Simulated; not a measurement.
The numbers below are computed, except where a source is named.
Q: The actinium ion Ac37+, 52 electrons, occupied as [Kr] 4d10 4f6 (the NIST ground configuration). Code: a radial shooting solver on a logarithmic mesh with Libxc functionals. Model: scalar-relativistic Kohn-Sham, LDA (Slater exchange, VWN5 correlation), spin-polarised, spherical densities, finite nucleus; open shells are filled with parallel spins first (spin-orbit coupling, left out, can overturn this in heavy ions); Fermi nuclear charge, rms radius 5.6697 fm. Some entries of the table are withheld. Estimate them.

| orbital | occ. | eigenvalue (eV) | <1/r> (bohr^-1) |
|---|---|---|---|
| 1s down | 1 | -108314.1 | 115.6 |
| 1s up | 1 | -108314.0 | 115.6 |
| 2s up | 1 | -21139.20 | 27.23 |
| 2s down | 1 | -21138.66 | 27.23 |
| 2p up | 3 | -17994.02 | 23.15 |
| 2p down | 3 | -17993.55 | 23.15 |
| 3s up | 1 | -6306.891 | 10.09 |
| 3s down | 1 | -6297.989 | 10.11 |
| 3p up | 3 | -5423.844 | 8.941 |
| 3p down | 3 | -5414.621 | 8.951 |
| 3d up | 5 | -4619.467 | 8.326 |
| 3d down | 5 | -4612.183 | 8.336 |
| 4s up | 1 | -2504.042 | 4.589 |
| 4s down | 1 | -2491.768 | 4.580 |
| 4p up | 3 | (1) | 4.124 |
| 4p down | 3 | (2) | 4.114 |
| 4d up | 5 | -1887.105 | 3.800 |
| 4d down | 5 | -1875.741 | 3.789 |
| 4f up | 6 | -1571.456 | 3.529 |
| 4f down | 0 | -1558.379 | 3.521 |

A: 
(1) 4p up eigenvalue (eV): -2198.994
(2) 4p down eigenvalue (eV): -2187.498

Timing: the calculation behind this took 0.17 s of wall time on one thread (processor not recorded).
